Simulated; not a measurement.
`[F][SbH][F]` + CH₃OH → `C[O][SbH][F]` + H–F at 500 K and 1 bar (ligand exchange at the Sb–F bond).

Computed with an electronic-structure code on PBE0-D4/def2-TZVP structures; ΔE is electronic, products minus reactants. CCSD(T)/CBS adds triple-zeta CCSD(T) − MP2 to the extrapolated MP2 energy (def2 sets, frozen cores). This one scheme is used for every species. def2 core potentials past Kr. For Sb outer-core shells are correlated without core-valence functions, which leaves a few kJ/mol of doubt a bond. One conformer a species, not always the lowest.

```csv
species,CCSD(T)/CBS energy (Eh),H − E (kJ/mol),S (J/(mol·K))
`[F][SbH][F]`,-440.24478,53.7,322.3
CH₃OH,-115.61712,157.0,265.4
`C[O][SbH][F]`,-455.46005,170.8,385.2
H–F,-100.39570,39.4,188.7
```

H − E and S are ideal-gas, rigid-rotor, harmonic terms from PBE0-D4/def2-TZVP, for one conformer and one mirror image of each species. 1 Eh = 2625.50 kJ/mol, R = 8.31446 J/(mol·K).

By hand: ΔE, ΔH, ΔS and ΔG.

ΔE = (-455.46005) + (-100.39570) − (-440.24478) − (-115.61712) = 0.00615 Eh = 16.1 kJ/mol. Δ(H − E) = 170.8 + 39.4 − 53.7 − 157.0 = -0.5, so ΔH = 15.6 kJ/mol. ΔS = 385.2 + 188.7 − 322.3 − 265.4 = -13.8 J/(mol·K). ΔG = 15.6 − 500 × (-13.8)/1000 = 22.5 kJ/mol.

By hand: the equilibrium constant, and the temperature at which ΔG would vanish if ΔH and ΔS stayed fixed.

log₁₀ K = −ΔG/(RT ln 10) = -2.4. ΔH and −TΔS have one sign here, so there is no such temperature.

TΔS isn't small against ΔH here. A doubt of 5 kJ/mol in ΔE shifts log₁₀ K by 0.5 here. Other conformers and mirror images would add mixing entropy, several J/(mol·K) or more a flexible species. These are equilibria of isolated gas molecules and say nothing of rates. Largest T1 diagnostic: 0.015 (customary marks: 0.02 for closed shells, 0.045 for open ones).

Wall times of runs on species here (2 to 8 atoms): PBE0-D4/def2-TZVP relaxation (4 runs), 0.76 to 45 s each; PBE0-D4/def2-TZVP vibrational analysis (4 runs), 1.2 s to 1.7 min each. They ran on 2 threads (processor not recorded). The program was a development build.
